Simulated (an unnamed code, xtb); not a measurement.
One start, two levels: NbF3Cl, start shape: seesaw, trans Cl/F.

```xyz
5

Nb     0.3337    -0.2763    -0.0125
Cl     1.1236     1.3980     1.7498
F     -0.3225    -1.6673    -1.4767
F      0.2217     1.2860    -1.4466
F     -1.3566    -0.7405     1.1861
```
Charge 0, spin multiplicity 2.

With GFN2-xTB (xtb 6.7.1) the first stationary point (minimum) lies 43.9 kcal/mol below the start; the intended bonds are there, in a shape that is four-coordinate with largest angles of 161° and 140°, trans F/F; point group Cs.

Q: What does PBE0-D3(BJ)/def2-TZVP with def2 ECPs, unrestricted (unnamed code) give from the same start?

A: The same connectivity: the first stationary point (minimum) lies 85.8 kcal/mol below the start; the intended bonds are there, in a shape that is four-coordinate with largest angles of 130° and 123°; point group Cs.
Bond lengths (Å): Nb1–Cl2 2.279, Nb1–F3 1.859, Nb1–F4 1.853, Nb1–F5 1.853; angles (°): Cl2–Nb1–F3 122.9, Cl2–Nb1–F4 102.2, Cl2–Nb1–F5 102.2, F3–Nb1–F4 100.9, F3–Nb1–F5 100.9, F4–Nb1–F5 130.3. Spin–orbit coupling is left out, which matters for heavy atoms. The multiplicity was held at 2; other spin states were not compared, and one may lie lower.
GFN2-xTB: This xTB method has no spin polarisation; the multiplicity only sets the occupations.
PBE0-D3(BJ): <S²> = 0.75. Bonds are judged by distance (1.2 times the sum of covalent radii, 1.32 for bridging hydrogen, 1.5 where pieces are held stiffly; atoms across a flat four-ring of two O, N, S or halogen bridges, and doubly bridged s-block atoms, are not joined).
